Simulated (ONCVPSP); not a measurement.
## Pseudopotentials across the periodic table

Generated with ld1.x 7.5 (TM, RRKJ, ultrasoft, PAW), atompaw 4.2 or ONCVPSP 4.0.1. The cutoff is in Ry: for ld1.x and atompaw files where the sum of valence levels is converged to 10 mRy in a Bessel basis, for ONCV files where the hardest occupied wave has 1 mHa per electron of residual kinetic energy. The error is the largest all-electron minus pseudo excitation energy over each file’s own test configurations (ionisations up to +4, promotions, holes and added fractions of an electron), all of which were solved. The labels leave out finer settings (local radius, basis sizes, second energies), which also bear on the numbers. Spin-polarised tests are not counted. The rows are a selection from randomly drawn settings: files with unsolved tests, undetermined cutoffs or missed reference levels are left out.

A true bound ghost makes a file unfit for plane-wave use even where its test errors are small: the radial tests pick states by their node count and pass the ghost by.

```tsv
element	potential	cutoff (Ry)	largest error (meV)	bound ghosts
P	ONCV, LDA (Perdew-Wang 92), scalar-relativistic, rc 1.45/1.60/1.50 (spd), local smoothed, core correction yes, reference 3s2 3p3, qcut 4.3/4.8/6, projectors 2/2/2	21	+244	none
Nd	ONCV, revPBE, fully relativistic, rc 2.40/2.60/2.95 (spd), local smoothed, core correction yes, reference 5s2 5p6 5d1.5 6s1.5, qcut 6.5/5.4/5.5, projectors 2/1/2	23	+62	none
Pm	ONCV, LDA (Perdew-Wang 92), scalar-relativistic, rc 2.35/2.15/3.80 (spd), local smoothed, core correction yes, reference 5s2 5p6 5d1 6s1.5, qcut 4.7/6.3/3.4, projectors 3/3/1	24	-28	none
Tl	ONCV, PBEsol, scalar-relativistic, rc 1.25/1.60/1.20 (spd), local smoothed, core correction yes, reference 5s2 5p6 5d10 6s1, qcut 9.3/7.5/7.6, projectors 3/2/1	72	-11	none
Pb	ONCV, PW91, scalar-relativistic, rc 2.10/2.10/1.80 (spd), local smoothed, core correction yes, reference 5d10 6s2 6p2, qcut 3.3/3.6/9.6, projectors 2/2/3	53	-143	none
Am	ONCV, LDA (Perdew-Zunger), scalar-relativistic, rc 2.10/1.65/1.85 (spd), local smoothed, core correction no, reference 6s2 6p6 7s0.5, qcut 4.9/5.3/5.4, projectors 2/2/2	35	+26	s
No	ONCV, Wu-Cohen, scalar-relativistic, rc 1.90/1.55/1.20/1.15 (spdf), local smoothed, core correction no, reference 5d10 5f14 6s2 6p6 7s1, qcut 6.3/5.8/11.9/15.7, projectors 3/1/2/2	173	-335	s, p
```

(1) Fill in the row for Pu: ONCV, LDA (Perdew-Zunger), fully relativistic, rc 2.65/1.85/3.40/1.55 (spdf), local smoothed, core correction no, reference 5f5.5 6s2 6p6 6d0.5 7s2, qcut 3.6/3.9/4.3/9.1, projectors 2/2/1/2.

(2) Fill in the row for I: ONCV, PBEsol, scalar-relativistic, rc 1.30/1.00/1.00 (spd), local d, core correction yes, reference 4s2 4p6 4d10 5s2 5p5, qcut 10.2/17.5/17.2, projectors 2/2/0.

(3) Fill in the row for Sb: ONCV, LDA (Perdew-Zunger), fully relativistic, rc 1.50/2.45/1.50 (spd), local s, core correction yes, reference 4d10 5s2 5p3, qcut 4.1/4.6/9.9, projectors 0/2/2.

## Answers

(1) cutoff 96 Ry, largest error +23 meV, bound ghosts: none.

(2) cutoff 173 Ry, largest error -18 meV, bound ghosts: none.

(3) cutoff 114 Ry, largest error -188 meV, bound ghosts: none.

Time and hardware: 10 timed runs behind this needed 2.4 to 8.1 s of wall time each (median 4.9 s), on one thread (processor not recorded).
